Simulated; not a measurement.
A set of 12 reactions (substitution), with CCSD(T)/CBS values in kJ/mol:

```csv
reaction,ΔE
`Cc1cccs1` + HI → `CI` + `c1ccsc1`,10.5
`C[SiH2][SiH2]Br` + `[OH][Ti]([SH])([Cl])[Cl]` → `C[S][Ti]([OH])([Cl])[Cl]` + `[SiH3][SiH2]Br`,47.3
`C[O][GeH]([OH])[O]C` + `N[Si](Cl)(Cl)Cl` → `CN[Si](Cl)(Cl)Cl` + `C[O][GeH]([OH])[OH]`,-20.9
`B[AsH]CO` + `S[SiH2]S` → `OCS[SiH2]S` + `B[AsH2]`,-3.9
`BN[SiH](C)Cl` + `NB(F)S` → `CNB(F)S` + `BN[SiH2]Cl`,86.7
`[CH3][Zn][CH2]S` + `[CH3][AlH][OH]` → `[CH3][AlH][O]CS` + `[CH3][ZnH]`,56.8
`[SiH3]SC[SiH2]Cl` + NH₃ → `NCS[SiH3]` + `[SiH3]Cl`,79.8
`[F][Zn][CH2][SiH3]` + H₂Se → `[F][Zn][CH2][SeH]` + SiH₄,58.1
`OC[Si]1(Cl)CS1` + `C[SiH2]N` → `C[SiH2]NCO` + `Cl[SiH]1CS1`,37.6
`C[S][Ge][S]C` + `CC(=N)[SiH3]` → `C/N=C(\C)[SiH3]` + `C[S][Ge][SH]`,20.2
`[CH3][GeH2][Se]C` + `F[Si](F)(F)S` → `CS[Si](F)(F)F` + `[CH3][GeH2][SeH]`,4.2
`C#[C][Ga]([CH3])[C]#C` + H₂Te → `C#C[TeH]` + `C#[C][GaH][CH3]`,70.0
```

Isolated molecules relaxed with PBE0-D4/def2-TZVP; ΔE leaves out vibrations. CCSD(T)/CBS is the MP2 limit (def2-TZVPP, def2-QZVPP) plus CCSD(T) − MP2 in def2-TZVPP, frozen cores. This one scheme is used for every species. DFT in def2-TZVPP. B3LYP here is the variant with VWN-RPA as its local correlation; programs differ in this. Elements past krypton have def2 core potentials. For As, Br, Ga, Ge, I, Se, Te, Ti outer-core shells are correlated without core-valence functions, which leaves a few kJ/mol of doubt a bond. Scalar relativity is left out up to krypton. One conformer a species, not always the lowest. Close contacts that the SMILES don't draw, and that count in the energies: S···Al 2.56 Å in `[CH3][AlH][O]CS`.

(1) Give the mean, mean absolute and largest difference (level minus CCSD(T)/CBS, kJ/mol) for: PBE-D4, r2SCAN-D4, PBE0-D4, B3LYP-D4, ωB97X-V, ωB97M-V, PBE, HF/def2-TZVPP, MP2/def2-TZVPP, SCS-MP2/def2-TZVPP, CCSD/def2-TZVPP, CCSD(T)/def2-TZVPP, MP2/CBS(def2), CCSD/CBS(def2). (Estimate.)

The largest T1 diagnostic in the set is 0.026, for `[OH][Ti]([SH])([Cl])[Cl]` (customary mark 0.02).

CCSD(T)/CBS is a level of theory with its own doubt, and the functionals carry their triple-zeta basis error, so these figures describe this set and don't rank the functionals.

Results:

(1) Computed: 
| level | mean | mean absolute | largest |
| --- | --- | --- | --- |
| PBE-D4 | -3.3 | 4.5 | -19.6 |
| r2SCAN-D4 | -1.1 | 4.5 | -17.9 |
| PBE0-D4 | -2.0 | 4.0 | -18.0 |
| B3LYP-D4 | -2.2 | 3.3 | -13.3 |
| ωB97X-V | -2.4 | 4.1 | -15.3 |
| ωB97M-V | -0.4 | 3.2 | -12.1 |
| PBE | -4.0 | 4.5 | -14.2 |
| HF/def2-TZVPP | -3.5 | 8.6 | -22.5 |
| MP2/def2-TZVPP | 1.4 | 2.1 | 4.1 |
| SCS-MP2/def2-TZVPP | -0.9 | 2.9 | 5.7 |
| CCSD/def2-TZVPP | 0.0 | 4.1 | 6.6 |
| CCSD(T)/def2-TZVPP | -0.3 | 3.1 | -7.4 |
| MP2/CBS(def2) | 1.7 | 3.1 | 9.6 |
| CCSD/CBS(def2) | 0.3 | 1.6 | 3.5 |

Wall-clock times of runs on species here (2 to 14 atoms): PBE-D4/def2-TZVPP single point (48 runs), 0.3 to 29 s each on 2 to 8 threads, plus one NVIDIA H100 GPU for 3 of the runs; B97M-V/def2-TZVPP single point (34 runs), 0.9 to 19 s each on 2 to 8 threads, plus one NVIDIA H100 GPU for one of the runs; CCSD(T)/def2-QZVPP single point (9 runs), 2.6 to 63 s each on 2 to 4 threads, plus one NVIDIA H100 GPU for 2 of the runs; PBE0-D4/def2-TZVP vibrational analysis (34 runs), 1.5 s to 7.1 min each on 2 to 8 threads, plus one NVIDIA H100 GPU for one of the runs. They ran on various AMD EPYC, Arm Neoverse and Intel Xeon processors (where recorded). Some hosts and some GPUs were shared, so the times are rough. The program was a development build.
